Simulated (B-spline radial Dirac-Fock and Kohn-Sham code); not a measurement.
Method: Dirac-Fock energy differences between relaxed states, corrected for Breit and QED terms. Computed with a radial finite-basis atomic code. Free neutral atoms.

**Question.** Order these X-ray lines by photon energy, lowest first.
A. Tl Mα2
B. Cm Mα1
C. Nb Lα1
D. Rb Lη
E. Mo Lβ7
F. Th Mγ

**Answer.** D (1539.6 eV), C (2167.4 eV), A (2268.2 eV), E (2523.6 eV), F (3372.4 eV), B (3537.7 eV).
